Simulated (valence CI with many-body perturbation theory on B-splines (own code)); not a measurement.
**Md LII: key properties**

Computed by valence CI with perturbative core correlation (CI+MBPT): four valence electrons over a frozen Dirac-Fock core [Kr] 4d10, a basis of 8 s, 8 p, 9 d, 9 f, 6 g, 3 h, 2 i functions for each j, with the one-electron correlation potential Σ1, the two-electron term Σ2, the three-electron term Σ3, Breit, model QED; selected CI, second order for the rest (own B-spline code, finite nucleus).

The last digits are not significant, and no measured levels were compared; by estimate large intervals hold to a few tenths of a per cent, small ones and those within an open d or f shell to about a per cent. Core correlation moves these levels by up to 12000 cm⁻¹, and in measured spectra 5 to 20 % of such shifts remained as error; rates that hang on mixing are uncertain with them. Only levels of the ground parity were solved; by the run's estimate the other parity begins above the list, which can be wrong where configurations are misplaced.

Levels are named by their leading jj configuration (3d3/2^4 stands for four electrons in 3d with j = 3/2), which in mixed levels can hold well under half, so a name can repeat and another be missing.

Rates and lifetimes use the calculated energies. Strong lines usually hold to 10 to 20 %, long lifetimes can be off by a factor of two.

**Question.** What is the ground level?

**Answer.** (4f5/2^4) J=4, composition 39 % 4f4 3H + 39 % 4f4 5I + 9 % 4f4 1G, g = 0.774.

**Question.** How well does LS coupling describe the low levels?

**Answer.** Among the lowest 20 levels the leading LS term, summed over configurations, holds 41 % on average. For single configurations the figures are 41 % in LS and 94 % in jj coupling. Terms mix most in the J = 4 level at 41.662 eV, where the leading one holds 23 %.

**Question.** What is the ionisation energy?

**Answer.** 2829.5 eV; NIST lists 2760 ± 140 eV (theoretical).

**Question.** Name the longest-lived excited levels whose lifetime is computed, and their main decay.

**Answer.** (4f5/2^4) J=2 at 6.334 eV lives 26.8 s, mostly by E2 to (4f5/2^4) J=4; (4f5/2^3 4f7/2) J=8 at 27.779 eV lives 755 ms, mostly by M1 to (4f5/2^3 4f7/2) J=7; (4f5/2^4) J=0 at 19.920 eV lives 132 ms, mostly by E2 to (4f5/2^4) J=2.

Run time: the calculation behind this took 4.2 min of wall time on one thread of Arm Neoverse V1. The host was shared, so the time is rough.
